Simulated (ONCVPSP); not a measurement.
## PBE ONCV dataset for In, scalar-relativistic all-electron reference.

ONCVPSP 4.0.1 was run on this input:

```
# ATOM AND REFERENCE CONFIGURATION
# atsym  z   nc   nv     iexc    psfile
  In 49.00    8    3        4      upf
#
#   n    l    f
    1    0    2.00
    2    0    2.00
    2    1    6.00
    3    0    2.00
    3    1    6.00
    3    2   10.00
    4    0    2.00
    4    1    6.00
    4    2   10.00
    5    0    2.00
    5    1    0.50
#
# PSEUDOPOTENTIAL AND OPTIMIZATION
# lmax
    2
#
#   l,   rc,      ep,       ncon, nbas, qcut
    0    2.30    0.00    3    7    2.50
    1    2.05    0.00    4    7    4.00
    2    1.75    0.00    4    9    7.70
#
# LOCAL POTENTIAL
# lloc, lpopt,  rc(5),   dvloc0
    4    5    1.30    0.00
#
# VANDERBILT-KLEINMAN-BYLANDER PROJECTORs
# l, nproj, debl
    0    2    3.90
    1    1    3.20
    2    2    2.20
#
# MODEL CORE CHARGE
# icmod, fcfact, rcfact
    2    0.35    0.65
#
# LOG DERIVATIVE ANALYSIS
# epsh1, epsh2, depsh
   -2.00    5.00    0.02
#
# OUTPUT GRID
# rlmax, drl
    6.00    0.01
#
# TEST CONFIGURATIONS
# ncnf
    4
# nvcnf
#   n    l    f
    3
    4    2   10.00
    5    0    2.00
    5    1    1.00
#
    3
    4    2   10.00
    5    0    2.00
    5    1    0.00
#
    3
    4    2   10.00
    5    0    1.00
    5    1    0.00
#
    3
    4    2    9.00
    5    0    0.00
    5    1    0.00
#
```

Command:

```bash
oncvpsp.x < In.dat > In.out
```

The program printed (shortened: citation, most of the input echo, consistency checks and plot data are left out):

```
ONCVPSP  (Optimized Norm-Conservinng Vanderbilt PSeudopotential)
scalar-relativistic version 4.0.1

#   n    l    f        energy (Ha)
    1    0    2.00    -1.0200838E+03
    2    0    2.00    -1.5284510E+02
    2    1    6.00    -1.3719703E+02
    3    0    2.00    -2.9107550E+01
    3    1    6.00    -2.3983486E+01
    3    2   10.00    -1.6030051E+01
    4    0    2.00    -4.5256738E+00
    4    1    6.00    -2.9995707E+00
    4    2   10.00    -8.1254986E-01
    5    0    2.00    -4.1873024E-01
    5    1    0.50    -1.9513209E-01

Reference configufation results
  iterations    23
  all-electron total energy (Ha)   -5.88156463D+03

Begin loop to  construct optimized pseudo wave functions
and semi-local pseudopoentials for all angular momenta

   Wellstate for l =  0  n =  8
     eigenvalue =   3.4813
     asymptotic potential =   3.9813
     half-point radius =  4.1758

Calculating optimized projector #   1

 for l=   0

    Fraction of norm inside rc  0.445278
    Optimizing pswf for qcut=   2.50 a_B^-1,  ecut=   3.14 Ha
    Residual kinetic energy error=  5.04D-03 Ha

    Energy error per electron        Cutoff
         Ha          eV             Ha
         0.01000     0.27211        2.54
         0.00100     0.02721       13.20
         0.00010     0.00272       27.94
         0.00001     0.00027       62.59

Calculating optimized projector #   2

 for l=   0

    Fraction of norm inside rc  0.117331
    Optimizing pswf for qcut=   2.50 a_B^-1,  ecut=   3.14 Ha
    Residual kinetic energy error=  2.44D-01 Ha

    Energy error per electron        Cutoff
         Ha          eV             Ha
         0.01000     0.27211       19.05
         0.00100     0.02721       35.39
         0.00010     0.00272       61.82

Calculating optimized projector #   1

 for l=   1

    Fraction of norm inside rc  0.128262
    Optimizing pswf for qcut=   4.01 a_B^-1,  ecut=   8.02 Ha
    Residual kinetic energy error=  3.04D-04 Ha

    Energy error per electron        Cutoff
         Ha          eV             Ha
         0.01000     0.27211        1.09
         0.00100     0.02721        4.28
         0.00010     0.00272       27.96
         0.00001     0.00027       35.86

   Wellstate for l =  2  n =  6
     eigenvalue =   1.3875
     asymptotic potential =   1.8875
     half-point radius =  4.1501

Calculating optimized projector #   1

 for l=   2

    Fraction of norm inside rc  0.872580
    Optimizing pswf for qcut=   7.70 a_B^-1,  ecut=  29.61 Ha
    Residual kinetic energy error=  7.71D-05 Ha

    Energy error per electron        Cutoff
         Ha          eV             Ha
         0.01000     0.27211       21.59
         0.00100     0.02721       25.57
         0.00010     0.00272       30.02
         0.00001     0.00027       92.09

Calculating optimized projector #   2

 for l=   2

    Fraction of norm inside rc  0.082033
    Optimizing pswf for qcut=   7.70 a_B^-1,  ecut=  29.61 Ha
    Residual kinetic energy error=  1.03D-04 Ha

    Energy error per electron        Cutoff
         Ha          eV             Ha
         0.01000     0.27211       20.32
         0.00100     0.02721       25.44
         0.00010     0.00272       30.26
         0.00001     0.00027       73.26

Construct Vanderbilt / Kleinmman-Bylander projectors

B matrix Hermiticity error, ll=   0
   1   2    1.8447E-04

  Orthonormal projector coefficients  1.1121E+01  2.0807E+00

B matrix Hermiticity error, ll=   2
   1   2   -2.3779E-04

  Orthonormal projector coefficients -1.7761E+00 -9.3598E-01

Model core correction analysis
  based on d2Exc/dn_idn_j

d2excae - all-electron derivatives

   -2.112777D-02   -6.944218D-03   -3.228426D-03
   -6.943359D-03   -2.878679D-02   -2.486887D-02
   -3.227363D-03   -2.486733D-02   -3.012773D-02

d2excps - pseudofunction derivatives with no core correction

   -3.268925D-02   -8.561154D-03   -3.569953D-03
   -8.560065D-03   -2.894128D-02   -2.529669D-02
   -3.568794D-03   -2.529540D-02   -3.048236D-02

rms 2nd derivative error    3.939049E-03

amplitude prefactor, scale prefactor
    2.3543    1.5946

d2excps - pseudofunction derivatives with core correction

   -2.378419D-02   -7.643661D-03   -3.389787D-03
   -7.642811D-03   -2.824352D-02   -2.496899D-02
   -3.388671D-03   -2.496730D-02   -3.031171D-02

rms 2nd derivative error    9.681650E-04

Pseudoatom total energy  -56.576675

Diagnostic tests using Vanderbilt-Kleinman-Bylander pseudopotentials
  1 or more projectors used as specified by nproj input data

   l    rcore       rmatch      e in        delta e   norm test  slope test

   0   2.3078745   2.3779466  -0.4187302   0.0000687   0.9999274   1.0007625
   0   2.3078745   2.3779466   3.4812698   0.0008070   1.0001067   1.0001067

   1   2.0599209   2.1224646  -0.1951321   0.0000013   1.0000067   1.0000021

   2   1.7526899   1.8059053  -0.8125499  -0.0000047   1.0001454   1.0001558
   2   1.7526899   1.8059053   1.3874501   0.0000325   1.0002246   1.0002246

 Testing for bound ghosts
   n   l    E NL Schr. Eq   E Basis Diag.   E Cutoff

   1   0       -0.418662       -0.417512     35.11

       1                       -0.901584     35.73  WARNING - GHOST(-)
   2   1       -0.195131       -0.173188     35.73

   3   2       -0.812555       -0.812463    144.62

 Testing for highly-localized positive-energy ghosts
       l    <radius>/rc     E Basis Diag.   E Cutoff

       0        0.283744       -0.101282     35.11  WARNING - GHOST(+)

Test configuration 0

   n   l     f        eae           eps        diff
   1   0  2.0000-1020.08376897
   2   0  2.0000 -152.84510151
   2   1  6.0000 -137.19703218
   3   0  2.0000  -29.10754977
   3   1  6.0000  -23.98348571
   3   2 10.0000  -16.03005135
   4   0  2.0000   -4.52567385
   4   1  6.0000   -2.99957074
   4   2 10.0000   -0.81254986   -0.81255455   -4.68D-06
   5   0  2.0000   -0.41873024   -0.41866153    6.87D-05
   5   1  0.5000   -0.19513209   -0.19513077    1.32D-06

    Total energies and differences
      AE_ref= -5.88156463D+03  AE_tst= -5.88156463D+03  dif=  0.00D+00
      PS_ref= -5.65766748D+01  PS_tst= -5.65766748D+01  dif= -2.20D-13
      PSP excitation error=  2.20D-13

Test configuration 1

   n   l     f        eae           eps        diff
   1   0  2.0000-1019.95496395
   2   0  2.0000 -152.71680934
   2   1  6.0000 -137.06867834
   3   0  2.0000  -28.97933047
   3   1  6.0000  -23.85526208
   3   2 10.0000  -15.90185308
   4   0  2.0000   -4.39741076
   4   1  6.0000   -2.87123162
   4   2 10.0000   -0.68439220   -0.68513176   -7.40D-04
   5   0  2.0000   -0.30176496   -0.30179775   -3.28D-05
   5   1  1.0000   -0.09256095   -0.09255736    3.59D-06

    Total energies and differences
      AE_ref= -5.88156463D+03  AE_tst= -5.88163595D+03  dif= -7.13D-02
      PS_ref= -5.65766748D+01  PS_tst= -5.66480053D+01  dif= -7.13D-02
      PSP excitation error=  1.79D-05

Test configuration 2

   n   l     f        eae           eps        diff
   1   0  2.0000-1020.23088656
   2   0  2.0000 -152.99126966
   2   1  6.0000 -137.34330486
   3   0  2.0000  -29.25359294
   3   1  6.0000  -24.12953529
   3   2 10.0000  -16.17605630
   4   0  2.0000   -4.67171257
   4   1  6.0000   -3.14569823
   4   2 10.0000   -0.95816598   -0.95682996    1.34D-03
   5   0  2.0000   -0.54849627   -0.54816299    3.33D-04

    Total energies and differences
      AE_ref= -5.88156463D+03  AE_tst= -5.88143885D+03  dif=  1.26D-01
      PS_ref= -5.65766748D+01  PS_tst= -5.64508791D+01  dif=  1.26D-01
      PSP excitation error= -6.90D-06

Test configuration 3

psatom: WARNING lschvkbb convergence error n,l,iter=   2   1  50
ea(ii),et,emin,emax -5.609292E-01 -5.716153E-01 -5.716153E-01 -5.716153E-01
run_config: WARNING for fully non-local PS atom, stg. 1
 WARNING no output for configuration 4

Test configuration 4

psatom: WARNING lschvkbb convergence error n,l,iter=   2   1  16
ea(ii),et,emin,emax -4.261122E-01 -4.473335E-01 -4.473335E-01 -4.473335E-01
run_config: WARNING for fully non-local PS atom, stg. 1
 WARNING no output for configuration 5
```

Note: ghosts flagged at negative energy: p at -24.5 eV, s at -2.76 eV; no localised positive-energy state flagged. A true bound ghost makes a file unfit for plane-wave use.

The run took about 3.1 s on one core of a shared server CPU.
